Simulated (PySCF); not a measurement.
Ga(Cl)2(OH)(OH2) (Cl₂GaH₃O₂), SMILES O.[OH][Ga]([Cl])[Cl] (of its parts, which are bonded in the computed structure), neutral, multiplicity 1. Atoms are numbered in the order given.

```xyz
8

Ga    -0.1198     0.1410    -0.1004
Cl     1.5973     0.0456    -1.4044
Cl     0.2152     0.2237     2.0456
O     -1.6781     0.8058    -0.7290
H     -1.6079     1.5158    -1.3784
O     -1.1064    -1.6952    -0.1159
H     -1.9629    -1.3587    -0.4463
H     -1.2514    -1.9921     0.7981
```

Geometry: B3LYP-D3(BJ)/def2-SVP. The structure was generated by enumeration; whether it is a known compound was not checked. One conformer was computed; it need not be the lowest.

The numbers are results of PySCF with TDDFT-CAM-B3LYP/def2-SVPD, not measurements.

Vertical excitations. 

```json
[
 {"state": "S1", "energy (eV)": "6.57", "λ (nm)": "189", "f": "0.003", "main pairs": "HOMO→LUMO 72 %"},
 {"state": "S2", "energy (eV)": "6.81", "λ (nm)": "182", "f": "0.008", "main pairs": "HOMO−1→LUMO 78 %"},
 {"state": "S3", "energy (eV)": "6.86", "λ (nm)": "181", "f": "0.079", "main pairs": "HOMO−2→LUMO 41 %, HOMO−3→LUMO 35 %"},
 {"state": "S4", "energy (eV)": "6.96", "λ (nm)": "178", "f": "0.102", "main pairs": "HOMO−2→LUMO 41 %, HOMO−3→LUMO 36 %"},
 {"state": "S5", "energy (eV)": "7.16", "λ (nm)": "173", "f": "0.107", "main pairs": "HOMO−4→LUMO 77 %"},
 {"state": "S6", "energy (eV)": "7.88", "λ (nm)": "157", "f": "0.059", "main pairs": "HOMO−5→LUMO 35 %, HOMO→LUMO+1 25 %, HOMO−2→LUMO+1 11 %"},
 {"state": "S7", "energy (eV)": "7.92", "λ (nm)": "157", "f": "0.036", "main pairs": "HOMO→LUMO+1 41 %, HOMO−5→LUMO 34 %"},
 {"state": "S8", "energy (eV)": "8.13", "λ (nm)": "153", "f": "0.005", "main pairs": "HOMO−3→LUMO+1 50 %, HOMO−4→LUMO+1 9 %, HOMO−2→LUMO+1 8 %"},
 {"state": "S9", "energy (eV)": "8.14", "λ (nm)": "152", "f": "0.020", "main pairs": "HOMO−1→LUMO+1 33 %, HOMO−2→LUMO+1 20 %, HOMO−6→LUMO 12 %, HOMO−4→LUMO+1 8 %"},
 {"state": "S10", "energy (eV)": "8.28", "λ (nm)": "150", "f": "0.010", "main pairs": "HOMO−2→LUMO+1 26 %, HOMO−4→LUMO+1 15 %, HOMO→LUMO+2 11 %, HOMO→LUMO+1 6 %"},
 {"state": "T1", "energy (eV)": "6.21", "λ (nm)": "199", "f": "0", "main pairs": "HOMO→LUMO 66 %, HOMO→LUMO+1 11 %"},
 {"state": "T2", "energy (eV)": "6.39", "λ (nm)": "194", "f": "0", "main pairs": "HOMO−2→LUMO 30 %, HOMO−3→LUMO 24 %, HOMO−1→LUMO 7 %, HOMO−4→LUMO 7 %"},
 {"state": "T3", "energy (eV)": "6.43", "λ (nm)": "193", "f": "0", "main pairs": "HOMO−1→LUMO 39 %, HOMO−2→LUMO 27 %, HOMO−1→LUMO+1 8 %"},
 {"state": "T4", "energy (eV)": "6.51", "λ (nm)": "191", "f": "0", "main pairs": "HOMO−3→LUMO 31 %, HOMO−1→LUMO 23 %, HOMO−2→LUMO 15 %, HOMO−3→LUMO+1 5 %"}
]
```
Triplets are in the Tamm–Dancoff approximation, which puts them higher than full response would, so one can lie above its singlet here.
